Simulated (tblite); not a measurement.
Species: C6H8FOS (doublet state).
Atom-mapped SMILES: `[CH3:1][CH:2][C:3]1=[CH:4][S@@:5](=[O:6])[C@H:7]([F:8])[CH2:9]1` (hydrogens: H10, H11, H12 on C1; H13 on C2; H14 on C4; H15 on C7; H16, H17 on C9)

Cartesian coordinates in Å at the GFN2-xTB level; atoms count from 1:
```
atom  x, y, z in Å
C1    -2.4653    0.1215    0.5864
C2    -1.3425   -0.8466    0.5778
C3    -0.0550   -0.5223    0.2094
C4     0.9922   -1.4148    0.1678
S5     2.5524   -0.7593   -0.4018
O6     2.5901   -0.9699   -1.8538
C7     1.8466    0.9729   -0.1736
F8     2.2623    1.4141    1.0583
C9     0.3336    0.8715   -0.2219
H10   -2.5262    0.6574   -0.3620
H11   -2.3213    0.8744    1.3657
H12   -3.4106   -0.3806    0.7702
H13   -1.5452   -1.8628    0.8780
H14    0.9189   -2.4563    0.4168
H15    2.2838    1.6355   -0.9248
H16   -0.1032    1.6261    0.4350
H17   -0.0176    1.0512   -1.2403
```

Calculated harmonic vibrations of the isolated species, GFN2-xTB (tblite), most abundant isotopes, no scaling. The method is semi-empirical: single wavenumbers can be off by several per cent or more. One conformer, not necessarily the lowest. Open shells enter through the occupations alone, without spin polarisation, and single modes of such species can be off by tens of per cent.

Harmonic wavenumbers (cm⁻¹): 53.8, 64.8, 73.1, 168.3, 183.8, 204.3, 292.3, 345.8, 387.7, 424.4, 457.1, 526.1, 593.8, 636.7, 694.3, 698.6, 763.4, 867.5, 901.5, 992.9, 1008.6, 1036.0, 1054.8, 1088.0, 1105.6, 1124.1, 1149.3, 1169.4, 1255.4, 1266.4, 1304.4, 1394.9, 1403.0, 1434.1, 1460.9, 1471.0, 1481.5, 2953.1, 2960.7, 2977.8, 2988.2, 2991.5, 3057.6, 3094.7, 3145.3.

A = 2353, B = 986.3, C = 803.6 MHz; mass 147.028 u (most abundant isotopes); point group C1, symmetry number 1; spin multiplicity 2.

**Question.** Zero-point energy?

**Answer.** Half the sum of the wavenumbers: 27353 cm⁻¹ = 78.21 kcal/mol.

**Question.** Entropy at 298.15 K, 1 bar (ideal gas, RRHO, classical rotation)?

**Answer.** Translation 40.89, rotation 29.53, vibration 28.60, spin (R ln 2) 1.38: S = 100.4 cal/(mol K).

**Question.** And Cp and H(298.15 K) − H(0)?

**Answer.** Cp = 37.34 cal/(mol K), of which vibrations give 29.39 (their classical limit is 45 R = 89.4); H(298.15 K) − H(0) = 6.82 kcal/mol without the zero-point energy, 4.45 from vibrations.

**Question.** Which modes carry the vibrational entropy at 298.15 K?

**Answer.** 53.8 cm⁻¹: 4.67; 64.8 cm⁻¹: 4.31; 73.1 cm⁻¹: 4.07; 168.3 cm⁻¹: 2.45; 183.8 cm⁻¹: 2.29; 204.3 cm⁻¹: 2.09 cal/(mol K); the other 39 give 8.72 together.

**Question.** How do the functions run with temperature in this model?

**Answer.** 
```json
{"T (K)": "150", "S (cal/(mol K))": "80.2", "Cp (cal/(mol K))": "23.2", "H − H(0) (kcal/mol)": "2.35", "G − H(0) (kcal/mol)": "-9.68", "ln q(vib)": "3.10"}
{"T (K)": "250", "S (cal/(mol K))": "94.3", "Cp (cal/(mol K))": "32.7", "H − H(0) (kcal/mol)": "5.14", "G − H(0) (kcal/mol)": "-18.42", "ln q(vib)": "5.66"}
{"T (K)": "400", "S (cal/(mol K))": "112.7", "Cp (cal/(mol K))": "46.6", "H − H(0) (kcal/mol)": "11.11", "G − H(0) (kcal/mol)": "-33.97", "ln q(vib)": "9.43"}
{"T (K)": "600", "S (cal/(mol K))": "134.4", "Cp (cal/(mol K))": "60.3", "H − H(0) (kcal/mol)": "21.90", "G − H(0) (kcal/mol)": "-58.73", "ln q(vib)": "14.33"}
{"T (K)": "900", "S (cal/(mol K))": "161.4", "Cp (cal/(mol K))": "72.8", "H − H(0) (kcal/mol)": "42.04", "G − H(0) (kcal/mol)": "-103.26", "ln q(vib)": "21.18"}
```

q(vib) and H(0) count from the zero-point level.

**Question.** Blend soft modes into free rotors: weight 1/[1 + (100 cm⁻¹/ν̃)⁴] for the oscillator and the rest for a rotor with moment μB/(μ + B), μ = h/(8π²ν), B = 10⁻⁴⁴ kg m². What vibrational entropy results?

**Answer.** 25.93 cal/(mol K) in place of 28.60, which changes −T·S at 298.15 K by +0.80 kcal/mol.

**Question.** What must be added to the electronic energy to get the Gibbs energy at 298.15 K and 1 bar?

**Answer.** ZPE + [H(298.15 K) − H(0)] − T·S = 78.21 + 6.82 − 29.94 = 55.09 kcal/mol.

Hindered rotation and anharmonicity are outside this model. Other conformers, if any are populated, would add a mixing term that is left out. The structure is chiral; the term R ln 2 for an equal mix with its mirror image is left out.

Timing: the GFN2-xTB harmonic vibrations run behind this (17 atoms in its input) took 0.51 s of wall time on one thread of Arm Neoverse V2. The host was shared with other jobs.
